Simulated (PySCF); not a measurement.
# ORD: `N#C[C@H]1C[C@@H](F)CCO1`, C6H8FNO

Molfile (atoms numbered from 1):
```
C6H8FNO
     RDKit          3D

 17 17  0  0  0  0  0  0  0  0999 V2000
    3.6641    0.3311    0.8152 N   0  0  0  0  0  0  0  0  0  0  0  0
    2.6003    0.3492    0.4021 C   0  0  0  0  0  0  0  0  0  0  0  0
    1.2508    0.3282   -0.1352 C   0  0  1  0  0  0  0  0  0  0  0  0
    0.6248   -1.0572    0.1083 C   0  0  0  0  0  0  0  0  0  0  0  0
   -0.8120   -1.0380   -0.4052 C   0  0  1  0  0  0  0  0  0  0  0  0
   -1.4230   -2.2371   -0.0986 F   0  0  0  0  0  0  0  0  0  0  0  0
   -1.5795    0.1139    0.2351 C   0  0  0  0  0  0  0  0  0  0  0  0
   -0.8160    1.4157   -0.0148 C   0  0  0  0  0  0  0  0  0  0  0  0
    0.5010    1.3551    0.4784 O   0  0  0  0  0  0  0  0  0  0  0  0
    1.3173    0.5128   -1.2256 H   0  0  0  0  0  0  0  0  0  0  0  0
    1.2072   -1.8289   -0.3967 H   0  0  0  0  0  0  0  0  0  0  0  0
    0.6170   -1.2684    1.1800 H   0  0  0  0  0  0  0  0  0  0  0  0
   -0.8338   -0.9642   -1.5021 H   0  0  0  0  0  0  0  0  0  0  0  0
   -2.5851    0.1804   -0.1797 H   0  0  0  0  0  0  0  0  0  0  0  0
   -1.6544   -0.0671    1.3089 H   0  0  0  0  0  0  0  0  0  0  0  0
   -0.8025    1.6385   -1.0937 H   0  0  0  0  0  0  0  0  0  0  0  0
   -1.2833    2.2480    0.5136 H   0  0  0  0  0  0  0  0  0  0  0  0
  1  2  3  0
  2  3  1  0
  3  4  1  0
  4  5  1  0
  5  6  1  0
  5  7  1  0
  7  8  1  0
  8  9  1  0
  9  3  1  0
  3 10  1  6
  4 11  1  0
  4 12  1  0
  5 13  1  6
  7 14  1  0
  7 15  1  0
  8 16  1  0
  8 17  1  0
M  END
```

The calculation used TDDFT B3LYP/def2-SVPD circular dichroism and optical rotation, one conformer, gas phase in PySCF 2.14.0. Geometry: GFN2-xTB.

Stereocentres: C3 R, C5 S.

Give the optical rotatory dispersion at 633, 589.3, 546, 436, 405, 365, 355 nm.

[α] in deg dm⁻¹ (g/mL)⁻¹:
| λ (nm) | origin-invariant length gauge | modified velocity gauge | length gauge (centre of mass) | isotropic polarisability (au) |
| --- | --- | --- | --- | --- |
| 633 | +18.2 | +14.1 | +17.7 | 78.3 |
| 589.3 | +21.4 | +16.7 | +20.8 | 78.5 |
| 546 | +25.6 | +20.1 | +24.9 | 78.8 |
| 436 | +44.8 | +35.6 | +43.6 | 80.0 |
| 405 | +54.5 | +43.7 | +53.1 | 80.5 |
| 365 | +73.1 | +59.2 | +71.3 | 81.4 |
| 355 | +79.4 | +64.6 | +77.5 | 81.7 |

And for the mirror image at 589.3 nm?

-21.4 deg dm⁻¹ (g/mL)⁻¹ (origin-invariant length gauge): the same size and the opposite sign.

What is the molar rotation [Φ] = [α]·M/100 of the geometry above at 589.3 nm?

With M = 129.13 g/mol, +27.6 deg cm² dmol⁻¹ (origin-invariant length gauge).

The first excitation lies at 6.81 eV (182 nm) with R = -1.3 × 10⁻⁴⁰ esu² cm² (velocity form).

Cost: the PySCF run behind this (17 atoms in its input) took 75 s on one thread of Intel Xeon Platinum 8559C, with a peak memory of 1 GiB. The host was shared with other jobs, which can slow a run.
